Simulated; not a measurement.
Reactions of C2H7ClSi2 (`C=C(Cl)[SiH2][SiH3]`).

Isolated molecules relaxed with PBE0-D4/def2-TZVP; ΔE leaves out vibrations. CCSD(T)/CBS adds triple-zeta CCSD(T) − MP2 to the extrapolated MP2 energy (def2 sets, frozen cores). This one scheme is used for every species. Functionals use def2-TZVPP. def2 core potentials past Kr. For In, Sn outer-core shells are correlated without core-valence functions, which leaves a few kJ/mol of doubt a bond. One conformer a species, not always the lowest. Close contacts that the SMILES don't draw, and that count in the energies: Al···Cl 2.59 Å in `C=C(Cl)[SiH2][AlH2]`; H···Si 1.62 Å in `C[Si@H]1[SiH2][C@H]1Cl`.

```
                                                                                 reaction  CCSD(T)/CBS(def2) (kcal/mol)
                              `C=C(Cl)[SiH2][SiH3]` + `BS` → `BSC(=C)Cl` + `[SiH3][SiH3]`                          11.7
      `C=C(Cl)[SiH2][SiH3]` + `C[O][AlH][NH2]` → `[NH2][AlH][O][SiH2][SiH3]` + `C=C(C)Cl`                         -43.6
                                    `C=C(Cl)[SiH2][SiH3]` + H₂S → `C=C(Cl)[SiH2]S` + SiH₄                         -13.8
                                     `C=C(Cl)[SiH2][SiH3]` + H₂ → `C=C[SiH2][SiH3]` + HCl                         -16.7
`C=C(Cl)[SiH2][SiH3]` + `[AlH2][CH2][InH2]` → `C=C(Cl)[SiH2][AlH2]` + `[SiH3][CH2][InH2]`                          -0.1
                `C=C(Cl)[SiH2][SiH3]` + `C[SiH2]BS` → `C=C(Cl)[SiH2]S` + `C[SiH2]B[SiH3]`                             ?
                                            `C=C(Cl)[SiH2][SiH3]` → `[SiH3]/C=C\[SiH2]Cl`                             ?
                                         `C=C(Cl)[SiH2][SiH3]` → `C[Si@H]1[SiH2][C@H]1Cl`                           8.6
                                              `C=C(Cl)[SiH2][SiH3]` → `C=C[SiH2][SiH2]Cl`                         -34.1
                 `C=C(Cl)[SiH2][SiH3]` + `[OH][SnH3]` → `[SiH3][SiH2][O][SnH3]` + `C=CCl`                             ?
```

Fill in the missing values. (Best estimate.)

Computed: `C=C(Cl)[SiH2][SiH3]` + `C[SiH2]BS` → `C=C(Cl)[SiH2]S` + `C[SiH2]B[SiH3]`: +15.3 kcal/mol; `C=C(Cl)[SiH2][SiH3]` → `[SiH3]/C=C\[SiH2]Cl`: -33.0 kcal/mol; `C=C(Cl)[SiH2][SiH3]` + `[OH][SnH3]` → `[SiH3][SiH2][O][SnH3]` + `C=CCl`: -23.1 kcal/mol.

Largest T1 diagnostic: 0.015, for `BS`.

Wall-clock times of runs on species here (2 to 13 atoms): PBE0-D4/def2-TZVPP single point (24 runs), 0.05 to 5.5 s each on 2 to 4 threads; PBE0-D4/def2-TZVP relaxation (24 runs), 0.15 s to 2.1 min each on 2 to 4 threads; PBE0-D4/def2-TZVP vibrational analysis (16 runs), 0.15 s to 3.5 min each on 2 to 4 threads; CCSD(T)/def2-TZVPP single point (24 runs), 0.1 s to 5.3 min each on 2 to 4 threads, plus one NVIDIA H100 GPU for 2 of the runs. They ran on various AMD EPYC, Arm Neoverse and Intel Xeon processors (where recorded). Some hosts and some GPUs were shared, and the program was a development build.
